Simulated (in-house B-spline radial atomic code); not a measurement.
Whole-atom quantities along the 113-electron series, configuration 1s2 2s2 2p6 3s2 3p6 3d10 4s2 4p6 4d10 4f14 5s2 5p6 5d10 5f14 6s2 6p6 6d10 7s2 7p1/2(1). Breit and QED terms are first order and not part of the total energy; the density at the nucleus is averaged over the nuclear charge. Computed with a B-spline radial code for spherical atoms: Dirac-Hartree-Fock, jj configuration that fills j = l - 1/2 first, finite nuclei.

For ions that NIST doesn't list, the configuration is carried over from the isoelectronic series.

```json
{"ion": "Fl+", "Z": "114", "E/Z² (Eh)": "-3.8255", "Σ<r²> (bohr²)": "71.157", "n(0)/Z³ (bohr⁻³)": "23.29", "Lamb diamagnetic shielding (ppm)": "21659.2", "repulsion over attraction": "0.12149", "Breit energy (eV)": "2256.99", "vacuum polarisation (eV)": "-904.02"}
{"ion": "Mc2+", "Z": "115", "E/Z² (Eh)": "-3.8524", "Σ<r²> (bohr²)": "64.123", "n(0)/Z³ (bohr⁻³)": "24.845", "Lamb diamagnetic shielding (ppm)": "22117.1", "repulsion over attraction": "0.12011", "Breit energy (eV)": "2339.81", "vacuum polarisation (eV)": "-968.33"}
{"ion": "Lv3+", "Z": "116", "E/Z² (Eh)": "-3.8797", "Σ<r²> (bohr²)": "58.673", "n(0)/Z³ (bohr⁻³)": "26.441", "Lamb diamagnetic shielding (ppm)": "22587.8", "repulsion over attraction": "0.1187", "Breit energy (eV)": "2425.58", "vacuum polarisation (eV)": "-1037.11"}
{"ion": "Ts4+", "Z": "117", "E/Z² (Eh)": "-3.9075", "Σ<r²> (bohr²)": "54.221", "n(0)/Z³ (bohr⁻³)": "28.218", "Lamb diamagnetic shielding (ppm)": "23074.7", "repulsion over attraction": "0.11724", "Breit energy (eV)": "2514.64", "vacuum polarisation (eV)": "-1111.75"}
{"ion": "Og5+", "Z": "118", "E/Z² (Eh)": "-3.9358", "Σ<r²> (bohr²)": "50.466", "n(0)/Z³ (bohr⁻³)": "30.139", "Lamb diamagnetic shielding (ppm)": "23578.1", "repulsion over attraction": "0.11575", "Breit energy (eV)": "2607.09", "vacuum polarisation (eV)": "-1192.38"}
```

Task: With what power of Z does the column «vacuum polarisation (eV)» change over this range?

Result: A fit of the logarithm of its size against log Z from Z = 114 to 118 has slope 8.02.

Run times: 5 timed runs behind this took 1.5 to 1.9 s of wall time each (median 1.6 s), on one thread (processor not recorded).
